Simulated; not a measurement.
Reactions of ClF2H3Si2, SMILES `F[Si](F)([SiH3])Cl`.

Gas-phase electronic energies from the program, PBE0-D4/def2-TZVP geometries. CBS: MP2 limit from def2 TZ/QZ plus the TZ coupled-cluster correction, frozen cores. This one scheme is used for every species, atoms too. Double bonds are as drawn, so ΔE can hold a change between cis and trans. Functionals use def2-TZVPP. No spin–orbit coupling; open shells (•) take unrestricted orbitals. Spin–orbit coupling would lower the free atoms: a little for Cl, F, Si. Bonds to Br, Ge are less sure, by a few kJ/mol each and by 10 to 20 or more in all where they break to atoms, as the def2 sets lack core-valence functions. Scalar relativity is left out up to krypton. Each species was taken in one conformer, which may not be the lowest.

| reaction | PBE0-D4 (kJ/mol) |
| --- | --- |
| `F[Si](F)([SiH3])Cl` + NH₃ → `N[Si](F)(F)Cl` + SiH₄ | -67 |
| `F[Si](F)([SiH3])Cl` + `N=CCF` → `FC/C=N\[SiH3]` + `F[SiH](F)Cl` | -18 |
| `F[Si](F)([SiH3])Cl` + H₂O → `O[Si](F)(F)[SiH3]` + HCl | -8 |
| `F[Si](F)([SiH3])Cl` + `[GeH3]/[CH]=C\Br` → `F[Si](F)(Cl)[GeH3]` + `[SiH3]/C=C/Br` | -29 |
| `F[Si](F)([SiH3])Cl` → `F[Si](F)Cl`• + `[SiH3]`• | 337 |
| `F[Si](F)([SiH3])Cl` + ethylene → `C=C[Si](F)(F)[SiH3]` + HCl | 97 |
| `F[Si](F)([SiH3])Cl` + H₂ → `F[SiH](F)[SiH3]` + HCl | 92 |
| `F[Si](F)([SiH3])Cl` + `CC(C)S` → `CC(C)S[SiH3]` + `F[SiH](F)Cl` | -53 |
| `F[Si](F)([SiH3])Cl` + `O[Si]1(O)CO1` → `O[Si]1(O[SiH3])CO1` + `F[SiH](F)Cl` | -89 |
| `F[Si](F)([SiH3])Cl` → Cl• + 2 F• + 3 H• + 2 Si• | 2768 |

**Question.** Give the CCSD(T)/CBS values in the same order. (Estimate.)

**Answer.** The calculation gave: -78, -30, -12, -28, 353, 98, 92, -62, -109, 2822 kJ/mol.

Largest T1 diagnostic: 0.015, for `[SiH3]`•.

Wall times of runs on species here (2 to 15 atoms): PBE0-D4/def2-TZVPP single point (23 runs), 0.05 to 8.5 s each on 2 to 4 threads, plus one NVIDIA H100 GPU for 3 of the runs; PBE0-D4/def2-TZVP vibrational analysis (16 runs), 0.15 s to 3 min each on 2 to 4 threads, plus one NVIDIA H100 GPU for one of the runs. They ran on various AMD EPYC and Arm Neoverse processors (where recorded). Some hosts and some GPUs were shared with other jobs. The program was a development build.
